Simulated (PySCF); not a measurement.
Intended: Cl2Se, charge -1, doublet, at a GFN2-xTB geometry (a state made from the parent by changing its charge; the spin is typed, not shown lowest) (in this run its highest filled SCF level lies above zero, so its values depend strongly on the basis, on diffuse functions most of all), PySCF with M06L/def2-SV(P).

PySCF was given this input:
```python
from pyscf import gto, scf, dft

mol = gto.M(
    atom='''
Se
Cl 1 2.141002
Cl 1 2.706219 2 91.948772
''',
    basis='def2-sv(p)',
    charge=-1,
    spin=1,
    verbose=5,
)

mf = dft.UKS(mol)
mf.xc = 'm06l'
mf.disp = 'd3-bj'
mf.kernel()
```

It wrote (shortened):

```
SCF conv_tol_grad = None
SCF max_cycles = 50
direct_scf = True
direct_scf_tol = 1e-13
number electrons alpha = 35  beta = 34
XC library pyscf.dft.libxc version 7.1.2
    S. Lehtola, C. Steigemann, M. J. T. Oliveira, and M. A. L. Marques,  SoftwareX 7, 1–5 (2018)
XC functionals = m06l
    Y. Zhao and D. G. Truhlar,  J. Chem. Phys. 125, 194101 (2006)
    Y. Zhao and D. G. Truhlar,  J. Chem. Phys. 125, 194101 (2006)
    Y. Zhao and D. G. Truhlar,  Theor. Chem. Acc. 120, 215 (2008)
radial grids:
    Treutler-Ahlrichs [JCP 102, 346 (1995); DOI:10.1063/1.469408] (M4) radial grids

becke partition: Becke, JCP 88, 2547 (1988); DOI:10.1063/1.454033
pruning grids: <function nwchem_prune>
grids dens level: 3
symmetrized grids: False
atomic radii adjust function: <function treutler_atomic_radii_adjust>
small_rho_cutoff = 0
Set gradient conv threshold to 3.16228e-05
atom Se rad-grids = 90, ang-grids = [ 50  50  50  50  50  50  50  50  50  50  50  50  50  50  50  50  50  50
  50  50  50  50  50  50  50  50  50  50  50  86  86  86  86  86  86  86
  86  86  86  86  86  86  86  86  86 350 350 350 350 350 350 350 350 350
 350 434 434 434 434 434 434 434 434 434 434 434 434 434 434 434 434 434
 434 434 434 434 434 350 350 350 350 350 350 350 350 350 350 350 350 350]
atom Cl rad-grids = 80, ang-grids = [ 50  50  50  50  50  50  50  50  50  50  50  50  50  50  50  50  50  50
  50  50  50  50  50  50  86  86  86  86  86  86  86  86  86  86  86  86
  86 350 350 350 350 350 350 350 350 350 434 434 434 434 434 434 434 434
 434 434 434 434 434 434 434 434 434 434 350 350 350 350 350 350 350 350
 350 350 350 350 350 350 350 350]
tot_boxes 1521, boxes in each direction [11  7 11]
Padding 0 grids
tot grids = 58184
nelec by numeric integration = [33.96770241 33.96770241]
E1 = -5209.068734199694  E2 = 1589.1617322456896  Ecoul = 1732.6661240582268  Exc = -143.50439181253722
Traceback (most recent call last):
  File "input.py", line 18, in <module>
    mf.kernel()
  File "<string>", line 2, in kernel
  File "site-packages/pyscf/scf/hf.py", line 2099, in scf
  File "site-packages/pyscf/scf/hf.py", line 133, in kernel
  File "site-packages/pyscf/scf/hf.py", line 311, in energy_tot
  File "site-packages/pyscf/scf/dispersion.py", line 256, in check_disp
ValueError: Unknown dispersion version d3-bj.
```

Problem. Why isn't this the intended calculation, and what should change?

Solution. The dispersion key is misspelt. The program stops before any SCF cycle: `ValueError: Unknown dispersion version d3-bj.`. Mend: drop it, as the mended run does. (The key is spelt d3bj, but the standard D3 parameters for M06L are for zero damping, not BJ damping.)
```diff
 mf.xc = 'm06l'
-mf.disp = 'd3-bj'
 mf.kernel()
```
The mended run converges to -3321.35181 Eh.
